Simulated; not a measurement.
Reactions of `CO[Si](C)(N)Br`.

Computed with an electronic-structure code on PBE0-D4/def2-TZVP structures; ΔE is electronic, products minus reactants. CCSD(T)/CBS is the MP2 limit (def2-TZVPP, def2-QZVPP) plus CCSD(T) − MP2 in def2-TZVPP, frozen cores. This one scheme is used for every species. DFT in def2-TZVPP. Elements past krypton have def2 core potentials. For Br, Ga, In, Mo, Se outer-core shells are correlated without core-valence functions, which leaves a few kJ/mol of doubt a bond. Scalar relativity is left out up to krypton. Each species was taken in one conformer, which may not be the lowest.

```json
{"reaction": "`CO[Si](C)(N)Br` + `COB(C)F` → `CO[Si](C)(N)F` + `COB(C)Br`", "MP2/CBS(def2) (kcal/mol)": "0.7", "ωB97M-V (kcal/mol)": "2.3", "CCSD(T)/CBS(def2) (kcal/mol)": "0.8"}
{"reaction": "`CO[Si](C)(N)Br` + `[OH][Ga]([OH])[Br]` → `CO[Si](C)(N)O` + `[OH][Ga]([Br])[Br]`", "MP2/CBS(def2) (kcal/mol)": "-14.5", "ωB97M-V (kcal/mol)": "-16.6", "CCSD(T)/CBS(def2) (kcal/mol)": "-15.8"}
{"reaction": "`CO[Si](C)(N)Br` + `C[SeH]` → `C[SiH](N)Br` + `COC[SeH]`", "MP2/CBS(def2) (kcal/mol)": "45.2", "ωB97M-V (kcal/mol)": "43.7", "CCSD(T)/CBS(def2) (kcal/mol)": "43.7"}
{"reaction": "`CO[Si](C)(N)Br` + `NCF` → `CNCF` + `CO[SiH](N)Br`", "MP2/CBS(def2) (kcal/mol)": "21.8", "ωB97M-V (kcal/mol)": "21.0", "CCSD(T)/CBS(def2) (kcal/mol)": "20.7"}
{"reaction": "`CO[Si](C)(N)Br` + `[NH]=[Mo](=[NH])([NH2])[OH]` → `CO[Si](C)(O)Br` + `[NH]=[Mo](=[NH])([NH2])[NH2]`", "MP2/CBS(def2) (kcal/mol)": "-4.2", "ωB97M-V (kcal/mol)": "-3.2", "CCSD(T)/CBS(def2) (kcal/mol)": "-4.0"}
{"reaction": "`CO[Si](C)(N)Br` + `NO` → `CON` + `C[Si](N)(O)Br`", "MP2/CBS(def2) (kcal/mol)": "-3.5", "ωB97M-V (kcal/mol)": "-3.5", "CCSD(T)/CBS(def2) (kcal/mol)": "-3.5"}
{"reaction": "`CO[Si](C)(N)Br` + `FC(F)Cl` → `CO[SiH](C)N` + `FC(F)(Cl)Br`", "MP2/CBS(def2) (kcal/mol)": "48.9", "ωB97M-V (kcal/mol)": "47.0", "CCSD(T)/CBS(def2) (kcal/mol)": "47.8"}
{"reaction": "`CO[Si](C)(N)Br` + `[NH2][In]([OH])[SH]` → `C[O][In]([NH2])[SH]` + `C[Si](N)(O)Br`", "MP2/CBS(def2) (kcal/mol)": "1.8", "ωB97M-V (kcal/mol)": "1.9", "CCSD(T)/CBS(def2) (kcal/mol)": "1.5"}
{"reaction": "`CO[Si](C)(N)Br` + `[BH2][AlH][OH]` → `C[Si](N)(O)Br` + `[BH2][AlH][O]C`", "MP2/CBS(def2) (kcal/mol)": "2.6", "ωB97M-V (kcal/mol)": "1.9", "CCSD(T)/CBS(def2) (kcal/mol)": "2.2"}
{"reaction": "`CO[Si](C)(N)Br` + `ClBr` → `CO[Si](C)(N)Cl` + Br₂", "MP2/CBS(def2) (kcal/mol)": "-9.8", "ωB97M-V (kcal/mol)": "-10.5", "CCSD(T)/CBS(def2) (kcal/mol)": "-9.9"}
```

Largest T1 diagnostic: 0.022, for `[NH]=[Mo](=[NH])([NH2])[OH]`.

Wall-clock times of runs on species here (2 to 15 atoms): PBE0-D4/def2-TZVPP single point (29 runs), 0.51 to 14 s each on 2 to 4 threads, plus one NVIDIA H100 GPU for 6 of the runs; wB97M-V/def2-TZVPP single point (29 runs), 1.8 to 27 s each on 2 to 4 threads, plus one NVIDIA H100 GPU for 6 of the runs; CCSD(T)/def2-TZVPP single point (29 runs), 1.8 s to 7.8 min each on 2 to 4 threads, plus one NVIDIA H100 GPU for 9 of the runs; PBE0-D4/def2-TZVP vibrational analysis (20 runs), 4.8 s to 6.7 min each on 2 to 4 threads. They ran on various AMD EPYC, Arm Neoverse and Intel Xeon processors (where recorded). Some hosts and some GPUs were shared with other jobs. The program was a development build.
